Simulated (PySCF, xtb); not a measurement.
CH6O3Si2, SMILES O=CO[SiH2][SiH2]O.

GFN2-xTB (xtb 6.7.1) at its own geometry gives an orbital gap of 3.19 eV and a dipole moment of 1.78 D.

The structure is a stationary point at PBE0-D3(BJ)/def2-SVP. This is a generated structure with no PubChem entry under its InChIKey; it may be hypothetical. Other conformers were not sampled.

Task: What does PBE/def2-TZVP run with PySCF give? (An estimate is asked for; the answer gives what the named calculation found.)

Result: gap 4.84 eV (levels -6.69 and -1.84 eV), dipole 2.27 D.
